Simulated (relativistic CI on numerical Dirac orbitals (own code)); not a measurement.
Calculated levels, Sg78+

Calculated at this level of theory: Dirac-Coulomb-Breit CI, orbitals from a KLI potential per configuration, model QED (radiative potential, 1s self-energy scaled to tabulated hydrogen-like ionisation energies), unscaled Slater integrals (own radial code, finite nucleus).

Configurations in the expansion (outside the closed core [Ne] 3s2): 3p6 3d10, 3p6 3d9 4s, 3p6 3d9 4p, 3p6 3d9 4d, 3p5 3d10 4s, 3p6 3d9 4f, 3p6 3d8 4s2, 3p5 3d10 4p, 3p6 3d8 4s 4p, 3p5 3d10 4d, 3p6 3d8 4s 4d, 3p6 3d9 5s, 3p6 3d8 4p2, 3p5 3d9 4s2, 3p5 3d10 4f, 3p6 3d9 5p. Levels of other configurations are missing.

```csv
No.,Configuration,Term,J,E (Ry),%,Next component (%),Lifetime (s)
1,3p6 3d10,1S,0,0.000,100,,
2,3p6 3d9 4s,3D,3,264.350,100,,
3,3p6 3d9 4s,1D,2,264.611,59,41 3D,1.18e-11
4,3p6 3d9 4p,3P°,2,278.145,49,35 3D°,8.85e-12
5,3p6 3d9 4p,3F°,3,278.241,45,33 1F°,8.78e-12
6,3p6 3d9 4s,3D,1,291.396,100,,2.45e-09
7,3p6 3d9 4s,3D,2,291.532,59,41 1D,1.45e-11
8,3p6 3d9 4p,3F°,2,305.113,75,19 1D°,8.87e-12
9,3p6 3d9 4p,3D°,1,305.618,50,33 1P°,1.61e-14
10,3p6 3d9 4p,3F°,4,330.962,100,,7.13e-14
11,3p6 3d9 4p,1D°,2,331.035,46,40 3P°,8.48e-14
12,3p6 3d9 4p,1P°,1,331.148,58,30 3P°,8.34e-15
13,3p6 3d9 4p,3D°,3,331.607,71,27 1F°,6.96e-14
14,3p5 3d10 4s,3P°,2,338.132,97,2 3p6 3d9 4p 3P°,8.83e-14
15,3p5 3d10 4s,1P°,1,338.629,64,32 3P°,7.27e-15
16,3p6 3d9 4d,3P,1,348.397,36,27 3S,2.12e-13
17,3p6 3d9 4d,3D,2,349.526,40,21 3P,1.11e-13
18,3p6 3d9 4d,3G,4,349.861,51,40 1G,6.08e-14
19,3p6 3d9 4d,3F,3,350.382,50,23 1F,5.92e-14
20,3p5 3d10 4p,3D,2,352.482,39,26 1D,5.81e-14
21,3p5 3d10 4p,3P,1,352.828,37,22 3S,4.71e-14
22,3p6 3d9 4p,3P°,0,357.688,100,,7.24e-14
23,3p6 3d9 4p,3F°,3,358.175,53,40 1F°,7.09e-14
24,3p6 3d9 4p,3P°,1,358.184,52,41 3D°,3.98e-14
25,3p6 3d9 4p,3D°,2,358.540,53,20 1D°,6.91e-14
26,3p6 3d9 4d,1P,1,359.550,56,27 3S,7.47e-13
27,3p6 3d9 4d,3G,5,359.725,100,,6.87e-13
28,3p6 3d9 4d,3D,3,360.265,61,36 1F,6.74e-13
29,3p6 3d9 4d,1D,2,360.438,48,44 3P,5.10e-13
30,3p6 3d9 4d,3F,4,360.488,80,20 1G,6.58e-13
31,3p6 3d9 4d,3P,0,363.857,64,36 1S,3.81e-13
32,3p6 3d9 4d,3G,3,376.808,82,16 1F,6.03e-14
33,3p6 3d9 4d,3D,1,376.831,55,37 1P,6.16e-14
34,3p6 3d9 4d,3F,2,377.585,67,29 1D,5.78e-14
35,3p6 3d9 4f,3P°,0,377.990,100,,1.02e-12
36,3p6 3d9 4f,3P°,1,378.472,65,35 3D°,1.41e-13
37,3p6 3d9 4f,3H°,5,378.771,52,43 1H°,9.81e-13
38,3p6 3d9 4f,3D°,2,379.065,54,28 3F°,9.65e-13
39,3p6 3d9 4f,3F°,3,379.421,54,18 3G°,9.55e-13
40,3p6 3d9 4f,3G°,4,379.502,51,27 1G°,9.43e-13
41,3p6 3d9 4d,1S,0,381.216,63,36 3P,5.19e-14
42,3p6 3d9 4f,3H°,6,381.810,100,,2.09e-12
43,3p6 3d9 4f,1D°,2,382.033,53,30 3P°,1.92e-12
44,3p6 3d9 4f,3F°,4,382.602,65,32 1G°,2.02e-12
45,3p6 3d9 4f,3G°,5,382.788,83,16 1H°,1.98e-12
46,3p6 3d9 4f,1F°,3,382.878,46,46 3D°,1.95e-12
47,3p6 3d9 4f,1P°,1,385.426,46,33 3D°,6.09e-16
48,3p6 3d9 4d,3P,1,386.654,51,30 3S,6.79e-13
49,3p6 3d9 4d,3G,4,386.959,49,40 1G,6.79e-13
50,3p6 3d9 4d,3D,2,387.229,50,24 3P,6.20e-13
51,3p6 3d9 4d,3F,3,387.442,50,25 1F,6.59e-13
52,3p5 3d10 4p,3D,3,404.569,100,,4.48e-14
53,3p5 3d10 4p,1P,1,404.615,56,37 3S,4.61e-14
54,3p5 3d10 4p,3P,2,405.214,67,33 1D,4.41e-14
55,3p6 3d9 4f,3H°,4,405.794,84,13 1G°,9.67e-13
56,3p6 3d9 4f,3F°,2,406.145,52,36 1D°,9.60e-13
57,3p6 3d9 4f,3G°,3,406.767,70,25 1F°,9.29e-13
58,3p5 3d10 4p,1S,0,407.934,64,35 3P,4.46e-14
59,3p6 3d9 4f,1P°,1,408.719,53,32 3D°,5.00e-16
60,3p6 3d9 4f,3P°,2,408.871,50,38 3D°,2.01e-12
61,3p6 3d9 4f,3H°,5,409.212,47,40 1H°,2.03e-12
62,3p6 3d9 4f,3F°,3,409.645,42,37 3D°,1.98e-12
63,3p6 3d9 4f,3G°,4,409.798,46,27 1G°,1.98e-12
64,3p5 3d10 4d,3P°,0,423.068,100,,4.27e-14
65,3p5 3d10 4d,3P°,1,423.563,57,38 3D°,1.14e-14
66,3p5 3d10 4d,3F°,3,423.570,53,40 1F°,4.02e-14
67,3p5 3d10 4d,3D°,2,423.999,54,19 1D°,4.07e-14
68,3p5 3d10 4d,3F°,4,433.473,100,,1.03e-13
69,3p5 3d10 4d,1P°,1,433.765,61,27 3P°,1.46e-15
70,3p5 3d10 4d,1D°,2,433.767,47,42 3P°,1.07e-13
```

Energies count from the lowest computed level; ° marks odd parity; lifetimes are radiative, by E1, M1, E2, M2 decay to levels of this space only; some are left blank where a channel outside the calculation adds to the decay or the decay crosses a small, uncertain gap.

The mean weight of the leading LS term, summed over parents, in these 70 levels is 63 %, and that of the leading jj configuration (from the same eigenvectors) 98 %, so jj coupling describes them better and the LS labels are nominal.

At this charge energies of transitions that change n are usually good to better than 1 %, and those within a shell (Δn = 0) to a few per cent.

LS names give the leading component of a level, which can be under half, so a name can repeat, a term be missing and a line seem to break the LS rules.

Run time: the run behind this took 2 s of wall time on one thread (processor not recorded).
